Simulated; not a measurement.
Polarisability of the lutetium ion Lu3+, [Xe] 4f14, at imaginary frequency. Calculated with a radial shooting solver on a logarithmic mesh with Libxc functionals: scalar-relativistic Kohn-Sham, PBE, spin-polarised, spherical densities, finite nucleus; Fermi nuclear charge, rms radius 5.37 fm. Response by self-consistent Sternheimer equations with the Hartree and adiabatic LDA kernel, the relativistic mass of each level held fixed and spin-orbit coupling left out.

w (hartree)  alpha1(iw) (bohr^3)  alpha2(iw) (bohr^5)
0.00266                    4.540                8.498
0.0143                     4.539                8.497
0.0360                     4.533                8.493
0.0697                     4.515                8.480
0.118                      4.470                8.448
0.186                      4.378                8.378
0.280                      4.212                8.236
0.413                      3.949                7.970
0.605                      3.569                7.500
0.892                      3.045                6.721
1.35                       2.358                5.523
2.12                       1.574                3.899
3.59                      0.8618                2.146
6.94                      0.3607               0.8103
17.5                     0.09169               0.1666

Static values: alpha1 = 4.540 bohr^3 (0.6727 angstrom^3; uncoupled 9.228), alpha2 = 8.498 bohr^5, alpha3 = 51.85 bohr^7. C6 = 22.29, C8 = 240.3, triple-dipole C9 = 68.67 atomic units. One-pole (London) frequency 4 C6 / (3 alpha1^2) = 1.442 hartree, against 1.331 for minus the highest occupied eigenvalue.

Timing: the calculation behind this took 1.7 s of wall time on one thread (processor not recorded).
